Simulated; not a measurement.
Complexes of Ti with 1 d electrons: PBE-D4/def2-TZVP single points on relaxed structures, gas phase. HOMO and LUMO are taken over both spins. The spins of the ions were chosen, not always searched. Names give formal oxidation states. A dash marks a value that wasn't run or was left out as unsound. The structures are stationary points that may keep the symmetry of their start. Remarks come from the PBE and PBE0 runs and from stability tests at other levels; not every state was tested.

| species | atoms | state | geometry | HOMO (eV) | LUMO (eV) | gap (eV) | vertical IE (eV) | point group (within 0.1 Å) | remarks |
| --- | --- | --- | --- | --- | --- | --- | --- | --- | --- |
| fac-TiCl3(H2O)3 (TiCl3O3H6) | 13 | doublet; oxidised ion singlet | B3LYP-D4/def2-SVP | -4.05 | -3.71 | 0.35 | 7.09 | – | – |
| Ti(fmdH)3 (C3H9N6Ti) | 19 | doublet; oxidised ion singlet | r2SCAN-D4/def2-SVP | -2.51 | -1.97 | 0.54 | 5.44 | C2 | – |
| TiMe3 (C3H9Ti) | 13 | doublet; oxidised ion singlet | PBE-D4/def2-SVP | -3.92 | -2.69 | 1.22 | 6.83 | – | – |
| TiBr3 | 4 | doublet; oxidised ion singlet | PBE-D4/def2-SVP | -5.45 | -4.39 | 1.06 | 8.24 | D3h | – |
| TiCl3 | 4 | doublet; oxidised ion singlet | r2SCAN-D4/def2-SVP | -5.50 | -4.39 | 1.11 | 8.55 | D3h | – |
| TiF3 | 4 | doublet; oxidised ion singlet | PBE-D4/def2-TZVP | -5.35 | -4.02 | 1.33 | 9.16 | D3h | – |
| TiCp2(OMe) (C11H13OTi) | 26 | doublet; oxidised ion singlet | r2SCAN-D4/def2-SVP | -3.42 | -2.01 | 1.40 | 6.01 | – | – |
| TiH3 | 4 | doublet; oxidised ion singlet | PBE-D4/def2-TZVP | -4.84 | -4.01 | 0.83 | – | C3v | restricted SCF unstable in HF (+1 singlet) |
| TiCpCl2(PH3) (C5H8Cl2PTi) | 17 | doublet; oxidised ion singlet | r2SCAN-D4/def2-SVP | -3.80 | -3.07 | 0.73 | 6.42 | – | – |

The gap (eV) runs from 0.35 (fac-TiCl3(H2O)3) to 1.40 (TiCp2(OMe)). The vertical IE (eV) runs from 5.44 (Ti(fmdH)3) to 9.16 (TiF3).

Timing: 36 of the runs behind this (inputs of 4 to 26 atoms) needed 0.3 s to 4.1 min of wall time each (median 9.5 s), on 2 to 4 threads of various AMD EPYC and Arm Neoverse processors, plus one NVIDIA H100 GPU for 4 of the runs. Among them: PBE-D4/def2-TZVP relaxation (2 runs, 4 atoms), 2.2 to 4.3 s each on 4 threads; B3LYP-D4/def2-SVP relaxation (13 atoms), 3.8 min on 4 threads. Launch command of the longest: `dft run in.yaml --threads 4 --pin off --events-out ev --progress --plain --max-ram 6963MiB`. This isn't a like-for-like benchmark. The hosts and some GPUs were shared, and the program was a development build.
